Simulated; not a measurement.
The numbers below are computed, except where a source is named.
Yb4+, configuration [Xe] 4f12.

Code: a radial shooting solver on a logarithmic mesh with Libxc functionals. Model: Dirac Kohn-Sham, PBE, spin-unpolarised, spherical densities, point nucleus; open shells are shared between the two j in proportion to 2j + 1.

Energy parts (eV):
| part | energy |
|---|---|
| total | -382934.83 |
| kinetic | 425545.08 |
| electron-nucleus | -947455.98 |
| Hartree | 146940.76 |
| exchange-correlation | -7964.69 |

Orbitals (lengths in bohr, moments of r in powers of bohr; <r^-3> diverges for s and p1/2):
orbital     occ.  eigenvalue (eV)      <r^2>      <r>  <r^-3>
1s1/2          2        -61223.70  0.0005298  0.01966       -
2s1/2          2        -10413.13   0.008151  0.08274       -
2p1/2          2        -9933.440   0.005860  0.06872       -
2p3/2          4        -8886.442   0.007073  0.07623   13470
3s1/2          2        -2391.846    0.05359   0.2163       -
3p1/2          2        -2180.462    0.04946   0.2061       -
3p3/2          4        -1958.271    0.05621   0.2201    2975
3d3/2          4        -1599.009    0.04403   0.1935   509.1
3d5/2          6        -1550.487    0.04589   0.1979   441.2
4s1/2          2        -516.0253     0.2679   0.4869       -
4p1/2          2        -430.4559     0.2785   0.4945       -
4p3/2          4        -379.8609     0.3154   0.5264   677.9
4d3/2          4        -239.1484     0.3512   0.5501   100.3
4d5/2          6        -229.8811     0.3654   0.5612   85.29
5s1/2          2        -103.3620      1.517    1.163       -
5p1/2          2         -78.7325      1.850    1.280       -
5p3/2          4         -71.4699      2.116    1.370   96.39
4f5/2    5.14286         -57.8923     0.6084   0.6915   14.07
4f7/2    6.85714         -56.4157     0.6281   0.7020   13.45
5d3/2          0         -38.9071      3.785    1.820   8.329
5d5/2          0         -38.1511      3.930    1.855   7.061
6s1/2          0         -34.3437      7.805    2.651       -

The highest occupied level is 4f7/2 at -56.416 eV. The density falls to 0.001 e/bohr^3 at r = 2.93 bohr. Summed over all electrons, <r^2> = 29.52 bohr^2, which gives a Langevin (diamagnetic) susceptibility term of -23.4 x 10^-6 cm^3/mol.

Run time: the calculation behind this took 0.19 s of wall time on one thread (processor not recorded).
